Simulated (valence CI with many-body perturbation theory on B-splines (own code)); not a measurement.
Results of a calculation; reference values are marked as such.
## Ladder of approximations for Mc84+

Level of theory: configuration interaction combined with many-body perturbation theory (CI+MBPT): three valence electrons over a frozen Dirac-Fock core [Ar] 3d10, a basis of 11 s, 11 p, 9 d, 7 f, 5 g, 2 h, 1 i functions for each j, with the one-electron correlation potential Σ1, the two-electron term Σ2, the three-electron term Σ3, Breit, model QED; selected CI, second order for the rest (own B-spline code, finite nucleus).

No measured spectrum was set against this ion. As an estimate, large intervals hold to a few tenths of a per cent, small ones and those within an open d or f shell to about a per cent. The start configuration was taken from a lighter ion of the sequence.

Each rung adds one term. CI alone is the Dirac-Coulomb CI over the frozen core; QED comes last and gives the full result, which names the levels. Energies are above (4s^2 4p1/2) J=1/2 on the same rung, in × 10³ cm⁻¹.

Levels are named by their leading jj configuration (3d3/2^4 stands for four electrons in 3d with j = 3/2), which in mixed levels can hold well under half, so a name can repeat and another be missing. Letters in brackets count levels of one name in rising energy.

| Level | CI alone | Σ1 | Σ2 | Σ3 | Breit | QED | Full |
| --- | --- | --- | --- | --- | --- | --- | --- |
| (4s 4p1/2^2) J=1/2 | 1753.0 | -2.96 | -1.07 | +0.13 | +60.37 | -52.11 | 1757.3 |
| (4s^2 4p3/2) J=3/2 | 9226.2 | +8.25 | +3.77 | +0.06 | -99.01 | -0.68 | 9138.6 |
| (4s 4p1/2 4p3/2) J=3/2 [a] | 10749 | +5.29 | +8.70 | +0.35 | -40.19 | -52.38 | 10671 |
| (4s 4p1/2 4p3/2) J=5/2 | 10893 | +5.30 | +5.13 | +0.27 | -43.97 | -52.41 | 10807 |
| (4s 4p1/2 4p3/2) J=3/2 [b] | 11057 | +5.25 | +0.24 | +0.10 | -44.07 | -51.15 | 10968 |
| (4s 4p1/2 4p3/2) J=1/2 | 11084 | +5.33 | -3.15 | +0.17 | -40.86 | -52.40 | 10993 |
| (4s^2 4d3/2) J=3/2 | 11850 | +4.11 | -5.78 | +0.06 | -99.56 | -21.34 | 11727 |
| (4p1/2^2 4p3/2) J=3/2 | 12807 | +2.32 | -1.95 | +0.27 | +15.49 | -102.46 | 12721 |
| (4s 4p1/2 4d3/2) J=3/2 [a] | 13232 | +1.07 | +6.63 | +0.36 | -40.40 | -72.30 | 13127 |
| (4s 4p1/2 4d3/2) J=5/2 | 13375 | +1.07 | +3.84 | +0.25 | -44.99 | -71.72 | 13263 |
| (4s^2 4d5/2) J=5/2 | 13426 | +6.72 | -3.37 | +0.08 | -123.20 | -17.09 | 13289 |
| (4s 4p1/2 4d3/2) J=1/2 | 13575 | +1.10 | -5.41 | +0.14 | -41.25 | -71.71 | 13458 |
| (4s 4p1/2 4d3/2) J=3/2 [b] | 13618 | +1.17 | -5.99 | +0.05 | -41.24 | -72.64 | 13500 |
| (4s 4p1/2 4d5/2) J=5/2 [a] | 14962 | +3.76 | +1.68 | +0.27 | -64.09 | -68.68 | 14835 |
| (4s 4p1/2 4d5/2) J=7/2 | 15083 | +3.81 | -1.10 | +0.27 | -69.43 | -68.36 | 14948 |
| (4s 4p1/2 4d5/2) J=5/2 [b] | 15164 | +3.78 | -2.11 | +0.03 | -65.73 | -68.61 | 15032 |
| (4s 4p1/2 4d5/2) J=3/2 | 15184 | +3.77 | -4.16 | +0.15 | -62.63 | -69.04 | 15052 |
| (4p1/2^2 4d3/2) J=3/2 | 15240 | -1.86 | -1.17 | +0.23 | +19.07 | -123.44 | 15133 |
| (4s^2 4f5/2) J=5/2 | 16002 | +5.67 | -3.45 | -0.29 | -133.33 | -21.57 | 15849 |
| (4s^2 4f7/2) J=7/2 | 16535 | +7.73 | -3.53 | -0.36 | -148.20 | -20.01 | 16370 |
| (4p1/2^2 4d5/2) J=5/2 | 16955 | +0.92 | -5.92 | +0.29 | -6.69 | -119.50 | 16824 |
| (4s 4p1/2 4f5/2) J=5/2 [a] | 17514 | +2.70 | +1.37 | -0.33 | -74.22 | -73.25 | 17370 |
| (4s 4p1/2 4f5/2) J=7/2 | 17641 | +2.74 | -2.00 | -0.17 | -78.72 | -73.13 | 17490 |
| (4s 4p1/2 4f5/2) J=5/2 [b] | 17710 | +2.74 | -2.01 | -0.63 | -74.54 | -73.16 | 17562 |
| (4s 4p1/2 4f5/2) J=3/2 | 17713 | +2.72 | -3.42 | -0.14 | -72.59 | -73.14 | 17567 |
| (4s 4p1/2 4f7/2) J=7/2 [a] | 18076 | +4.79 | +1.93 | -0.48 | -89.02 | -71.36 | 17922 |
| (4s 4p1/2 4f7/2) J=9/2 | 18205 | +4.81 | -1.72 | -0.23 | -94.68 | -71.39 | 18042 |
| (4s 4p1/2 4f7/2) J=7/2 [b] | 18239 | +4.80 | -1.54 | -0.80 | -91.21 | -71.43 | 18079 |
| (4s 4p1/2 4f7/2) J=5/2 | 18260 | +4.73 | -3.55 | -0.24 | -86.39 | -72.29 | 18102 |
| (4p1/2^2 4f5/2) J=5/2 | 19500 | -0.21 | -7.11 | -0.21 | -14.08 | -124.86 | 19353 |
| (4s 4p3/2^2) J=5/2 | 20051 | +13.56 | +9.78 | +0.26 | -141.57 | -52.95 | 19880 |

The middle columns are the shifts that each term adds.

(1) How does the ionisation energy move along the ladder, and which term matters most?

Answers

(1) CI alone 8447.5, + Σ1 8450.4, + Σ2 8451.0, + Σ3 8450.9, + Breit 8430.6, + QED 8428.4 eV. The largest step is Breit, -20.3 eV.

The calculation behind this took 5.2 min on one thread of AMD EPYC 7R43 (Zen 3). The host was shared with other jobs, which can slow a run.
